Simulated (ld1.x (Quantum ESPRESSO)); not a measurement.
## plutonium (Pu): TM pseudisation with LDA (PZ), fully relativistic reference atom.

The input file (ld1.x (Quantum ESPRESSO) 7.5):

```
&input
   title='Pu', zed=94., rel=2, dft='PZ', iswitch=3,
   config='[Rn] 5f6 6d0 7s2 7p0', rel_dist='average',
   nld=7, rlderiv=3.75, eminld=-6.0, emaxld=5.0, deld=0.02
 /
 &inputp
   pseudotype=2, tm=.true., lloc=0,
   nlcc=.false.,
   file_pseudopw='Pu.UPF', file_wfcaegen='ae.wfc', file_wfcncgen='nc.wfc', file_beta='beta', file_chi='chi'
 /
4
6P  2  1   6.00   0.00  1.80  1.80  0.0
6D  3  2   0.00   0.00  3.45  3.45  0.0
5F  4  3   6.00   0.00  1.50  1.50  0.0
6S  1  0   2.00   0.00  1.90  1.90  0.0
 &test
   configts(1)='5f6 6s2 6p6 6d0 7s2 7p0'
 /
```

Command:

```bash
ld1.x < Pu.in > Pu.out
```

Resulting log (shortened: banner, matrices, multipoles, cross overlaps and the repeated all-electron block are left out):

```
Program LD1 v.7.5
 classical turning point too close to mesh           7           0          -1
 classical turning point too close to mesh           7           1           1
 classical turning point too close to mesh           7           1          -2
 classical turning point too close to mesh           5           3           3
 classical turning point too close to mesh           5           3          -4
 classical turning point too close to mesh           6           2           2
 classical turning point too close to mesh           6           2          -3
 classical turning point too close to mesh           7           1          -2
 state nlj           5           3   2.5000000000000000       not converged
 state nlj           5           3   3.5000000000000000       not converged
 state nlj           6           2   1.5000000000000000       not converged
 state nlj           6           2   2.5000000000000000       not converged
 state nlj           7           1  0.50000000000000000       not converged
 state nlj           7           1   1.5000000000000000       not converged
 state nlj           5           3   2.5000000000000000       not converged
 state nlj           5           3   3.5000000000000000       not converged
 state nlj           6           2   1.5000000000000000       not converged
 state nlj           6           2   2.5000000000000000       not converged
 state nlj           7           1  0.50000000000000000       not converged
 state nlj           7           1   1.5000000000000000       not converged
     --------------------------- All-electron run ----------------------------

     Pu
     dirac relativistic calculation

     atomic number is 94.00
     dft =PZ   lsd =0 sic =0 latt =0  beta=0.20 tr2=1.0E-14
     Exchange-correlation= PZ
                           (   1   1   0   0   0   0   0)
     mesh =1293 r(mesh) = 100.15362 a.u. xmin = -7.00 dx = 0.01250
     1 Ry =  13.60569312 eV, c = 137.03599908

     n l j   nl                  e(Ry)          e(Ha)          e(eV)
     Spin orbit split results
     1 0 0.5 1S 1( 2.00)     -8967.8291     -4483.9145   -122013.5303
     2 0 0.5 2S 1( 2.00)     -1688.5085      -844.2543    -22973.3288
     2 1 0.5 2P 1( 2.00)     -1629.2035      -814.6017    -22166.4424
     2 1 1.5 2P 1( 4.00)     -1316.0513      -658.0257    -17905.7906
     3 0 0.5 3S 1( 2.00)      -429.0332      -214.5166     -5837.2944
     3 1 0.5 3P 1( 2.00)      -402.1097      -201.0549     -5470.9814
     3 1 1.5 3P 1( 4.00)      -329.5476      -164.7738     -4483.7230
     4 0 0.5 4S 1( 2.00)      -110.5220       -55.2610     -1503.7289
     4 1 0.5 4P 1( 2.00)       -98.3342       -49.1671     -1337.9047
     4 1 1.5 4P 1( 4.00)       -79.1905       -39.5952     -1077.4414
     3 2 1.5 3D 1( 4.00)      -287.3099      -143.6549     -3909.0502
     3 2 2.5 3D 1( 6.00)      -272.7670      -136.3835     -3711.1840
     5 0 0.5 5S 1( 2.00)       -24.6895       -12.3447      -335.9177
     5 1 0.5 5P 1( 2.00)       -19.8741        -9.9370      -270.4004
     5 1 1.5 5P 1( 4.00)       -15.1938        -7.5969      -206.7219
     4 2 1.5 4D 1( 4.00)       -59.9030       -29.9515      -815.0221
     4 2 2.5 4D 1( 6.00)       -56.4088       -28.2044      -767.4812
     6 0 0.5 6S 1( 2.00)        -3.6024        -1.8012       -49.0126
     5 2 1.5 5D 1( 4.00)        -8.1720        -4.0860      -111.1857
     5 2 2.5 5D 1( 6.00)        -7.4775        -3.7387      -101.7365
     4 3 2.5 4F 1( 6.00)       -31.0061       -15.5030      -421.8593
     4 3 3.5 4F 1( 8.00)       -30.0783       -15.0391      -409.2357
     6 1 0.5 6P 1( 2.00)        -2.2158        -1.1079       -30.1472
     6 1 1.5 6P 1( 4.00)        -1.4840        -0.7420       -20.1907
     5 3 2.5 5F 1( 2.57)        -0.1935        -0.0967        -2.6325
     5 3 3.5 5F 1( 3.43)        -0.1190        -0.0595        -1.6195
     6 2 1.5 6D 1( 0.00)        -0.1309        -0.0655        -1.7811
     6 2 2.5 6D 1( 0.00)        -0.1003        -0.0501        -1.3646
     7 0 0.5 7S 1( 2.00)        -0.2983        -0.1492        -4.0587
     7 1 0.5 7P 1( 0.00)        -0.1079        -0.0539        -1.4679
     7 1 1.5 7P 1( 0.00)        -0.0668        -0.0334        -0.9090
     Averaged results
     1 0     1S 1( 2.00)     -8967.8291     -4483.9145   -122013.5303
     2 0     2S 1( 2.00)     -1688.5085      -844.2543    -22973.3288
     2 1     2P 1( 6.00)     -1420.4354      -710.2177    -19326.0079
     3 0     3S 1( 2.00)      -429.0332      -214.5166     -5837.2944
     3 1     3P 1( 6.00)      -353.7349      -176.8675     -4812.8091
     4 0     4S 1( 2.00)      -110.5220       -55.2610     -1503.7289
     4 1     4P 1( 6.00)       -85.5717       -42.7859     -1164.2625
     3 2     3D 1(10.00)      -278.5842      -139.2921     -3790.3305
     5 0     5S 1( 2.00)       -24.6895       -12.3447      -335.9177
     5 1     5P 1( 6.00)       -16.7539        -8.3769      -227.9480
     4 2     4D 1(10.00)       -57.8065       -28.9033      -786.4976
     6 0     6S 1( 2.00)        -3.6024        -1.8012       -49.0126
     5 2     5D 1(10.00)        -7.7553        -3.8776      -105.5162
     4 3     4F 1(14.00)       -30.4759       -15.2380      -414.6458
     6 1     6P 1( 6.00)        -1.7279        -0.8640       -23.5095
     5 3     5F 1( 6.00)        -0.1509        -0.0755        -2.0536
     6 2     6D 1( 0.00)        -0.1125        -0.0563        -1.5312
     7 0     7S 1( 2.00)        -0.2983        -0.1492        -4.0587
     7 1     7P 1( 0.00)        -0.0805        -0.0403        -1.0953

     final scf error:  5.2E-15 reached in  42 iterations

     Etot =  -59354.524235 Ry,  -29677.262117 Ha, -807559.442201 eV

     Ekin =   73737.331365 Ry,   36868.665683 Ha, 1003247.502263 eV
     Encl = -154209.271231 Ry,  -77104.635615 Ha,-2098124.021086 eV
     Eh   =   22084.644389 Ry,   11042.322194 Ha,  300476.894284 eV
     Exc  =    -967.228758 Ry,    -483.614379 Ha,  -13159.817662 eV

     normalization and overlap integrals

     s(1S/1S) =  1.000000  <r> =   0.0132  <r2> =    0.0002  r(max) =   0.0078
     s(2S/2S) =  1.000000  <r> =   0.0547  <r2> =    0.0036  r(max) =   0.0465
     s(2P/2P) =  1.000000  <r> =   0.0441  <r2> =    0.0025  r(max) =   0.0340
     s(2P/2P) =  1.000000  <r> =   0.0546  <r2> =    0.0036  r(max) =   0.0426
     s(3S/3S) =  1.000000  <r> =   0.1425  <r2> =    0.0234  r(max) =   0.1329
     s(3P/3P) =  1.000000  <r> =   0.1337  <r2> =    0.0210  r(max) =   0.1233
     s(3P/3P) =  1.000000  <r> =   0.1526  <r2> =    0.0271  r(max) =   0.1415
     s(4S/4S) =  1.000000  <r> =   0.3091  <r2> =    0.1080  r(max) =   0.2957
     s(4P/4P) =  1.000000  <r> =   0.3070  <r2> =    0.1075  r(max) =   0.2921
     s(4P/4P) =  1.000000  <r> =   0.3443  <r2> =    0.1346  r(max) =   0.3268
     s(3D/3D) =  1.000000  <r> =   0.1314  <r2> =    0.0202  r(max) =   0.1088
     s(3D/3D) =  1.000000  <r> =   0.1369  <r2> =    0.0219  r(max) =   0.1130
     s(5S/5S) =  1.000000  <r> =   0.6393  <r2> =    0.4572  r(max) =   0.6106
     s(5P/5P) =  1.000000  <r> =   0.6634  <r2> =    0.4945  r(max) =   0.6261
     s(5P/5P) =  1.000000  <r> =   0.7436  <r2> =    0.6209  r(max) =   0.7006
     s(4D/4D) =  1.000000  <r> =   0.3400  <r2> =    0.1332  r(max) =   0.3148
     s(4D/4D) =  1.000000  <r> =   0.3510  <r2> =    0.1417  r(max) =   0.3228
     s(6S/6S) =  1.000000  <r> =   1.4179  <r2> =    2.2490  r(max) =   1.2927
     s(5D/5D) =  1.000000  <r> =   0.8280  <r2> =    0.7792  r(max) =   0.7458
     s(5D/5D) =  1.000000  <r> =   0.8564  <r2> =    0.8337  r(max) =   0.7743
     s(4F/4F) =  1.000000  <r> =   0.3380  <r2> =    0.1336  r(max) =   0.2744
     s(4F/4F) =  1.000000  <r> =   0.3434  <r2> =    0.1377  r(max) =   0.2778
     s(6P/6P) =  1.000000  <r> =   1.5926  <r2> =    2.8593  r(max) =   1.4109
     s(6P/6P) =  1.000000  <r> =   1.8587  <r2> =    3.9081  r(max) =   1.6188
     s(5F/5F) =  1.000000  <r> =   1.4125  <r2> =    2.5895  r(max) =   0.9819
     s(5F/5F) =  1.000000  <r> =   1.4886  <r2> =    2.9516  r(max) =   1.0067
     s(6D/6D) =  1.000000  <r> =   3.4228  <r2> =   14.3886  r(max) =   2.3850
     s(6D/6D) =  1.000000  <r> =   3.7398  <r2> =   17.2788  r(max) =   2.5708
     s(7S/7S) =  1.000000  <r> =   4.0759  <r2> =   18.8409  r(max) =   3.4702
     s(7P/7P) =  1.000000  <r> =   5.4813  <r2> =   34.5357  r(max) =   4.5118
     s(7P/7P) =  1.000000  <r> =   6.4940  <r2> =   48.5457  r(max) =   5.3747

     ------------------------ End of All-electron run ------------------------

     --------------------- Generating NC pseudopotential ---------------------

      Generating local pot.: lloc=0, matching radius rcloc =   1.9000

     Fully relativistic calculation: |psi|^2

     Wfc 6P LC norm =  0.99975087 SC norm =  0.00024912 missing  0.00000001

     Wfc 6P LC norm =  0.99981768 SC norm =  0.00018221 missing  0.00000011

     Wfc 6D LC norm =  0.99994634 SC norm =  0.00005363 missing  0.00000004

     Wfc 6D LC norm =  0.99995545 SC norm =  0.00004183 missing  0.00000271

     Wfc 5F LC norm =  0.99966561 SC norm =  0.00033439 missing  0.00000000

     Wfc 5F LC norm =  0.99968716 SC norm =  0.00031253 missing  0.00000031

      Wfc   6P  rcut= 1.789  Using Troullier-Martins method

      Wfc   6P  rcut= 1.789  Using Troullier-Martins method

      Wfc   6D  rcut= 3.427  Using Troullier-Martins method

      Wfc   6D  rcut= 3.427  Using Troullier-Martins method

      Wfc   5F  rcut= 1.502  Using Troullier-Martins method

      Wfc   5F  rcut= 1.502  Using Troullier-Martins method

     ------------------- End of pseudopotential generation -------------------

 classical turning point too close to mesh           7           0          -1
 classical turning point too close to mesh           7           1           1
 classical turning point too close to mesh           7           1          -2
 classical turning point too close to mesh           5           3           3
 classical turning point too close to mesh           5           3          -4
 classical turning point too close to mesh           6           2           2
 classical turning point too close to mesh           6           2          -3
 classical turning point too close to mesh           7           1          -2
 state nlj           5           3   2.5000000000000000       not converged
 state nlj           5           3   3.5000000000000000       not converged
 state nlj           6           2   1.5000000000000000       not converged
 state nlj           6           2   2.5000000000000000       not converged
 state nlj           7           1  0.50000000000000000       not converged
 state nlj           7           1   1.5000000000000000       not converged
 state nlj           5           3   2.5000000000000000       not converged
 state nlj           5           3   3.5000000000000000       not converged
 state nlj           6           2   1.5000000000000000       not converged
 state nlj           6           2   2.5000000000000000       not converged
 state nlj           7           1  0.50000000000000000       not converged
 state nlj           7           1   1.5000000000000000       not converged
     Computing logarithmic derivative in   3.76397

       Warning: n=3, l=1 expected 1 nodes, found 0
       Setting wfc to zero for this iteration
       (This warning will only be printed once per wavefunction)

     Computing logarithmic derivative in   3.76397
     Computing the partial wave expansion
       no projector for channel:   0
     R is outside the sphere for l=    1 j= 0.50
     R is outside the sphere for l=    1 j= 1.50
     R is outside the sphere for l=    2 j= 1.50
     R is outside the sphere for l=    2 j= 2.50
     R is outside the sphere for l=    3 j= 2.50
     R is outside the sphere for l=    3 j= 3.50

     ---------------------- Testing the pseudopotential ----------------------

     Pu
     dirac relativistic calculation

     atomic number is 94.00   valence charge is 16.00
     dft =PZ   lsd =0 sic =0 latt =0  beta=0.20 tr2=1.0E-14
     mesh =1293 r(mesh) = 100.15362 xmin = -7.00 dx = 0.01250

     n l  j  nl             e AE (Ry)       e PS (Ry)    De AE-PS (Ry)
     4 3 2.5 5F   1( 2.57)       -0.19348       -0.19343       -0.00006
     4 3 3.5 5F   1( 3.43)       -0.11903       -0.11904        0.00001
     1 0 0.5 6S   1( 2.00)       -3.60236       -3.60236        0.00000
     2 1 0.5 6P   1( 2.00)       -2.21578       -2.21578        0.00000
     2 1 1.5 6P   1( 4.00)       -1.48399       -1.48400        0.00002
     3 2 1.5 6D   1( 0.00)       -0.13091       -0.13091       -0.00000
     3 2 2.5 6D   1( 0.00)       -0.10030       -0.10030        0.00000
     2 0 0.5 7S   1( 2.00)       -0.29831       -0.32147        0.02316  !
     3 1 0.5 7P   1( 0.00)       -0.10789       -0.10900        0.00111
     3 1 1.5 7P   1( 0.00)       -0.06681       -0.06681        0.00000

     eps = 9.2E-15  iter = 15

     Etot =  -59354.524235 Ry,  -29677.262117 Ha, -807559.442201 eV
     Etotps =  -143.055898 Ry,     -71.527949 Ha,   -1946.374648 eV

     Ekin =      86.580483 Ry,      43.290242 Ha,    1177.987483 eV
     Encl =    -298.542747 Ry,    -149.271373 Ha,   -4061.880999 eV
     Ehrt =     128.833547 Ry,      64.416774 Ha,    1752.869704 eV
     Ecxc =     -15.805306 Ry,      -7.902653 Ha,    -215.042139 eV
     Epseu=     -44.121876 Ry,     -22.060938 Ha,    -600.308699 eV

     ---------------------- End of pseudopotential test ----------------------
```

Generation and configuration tests took about 4.4 s on one core of a shared server CPU.
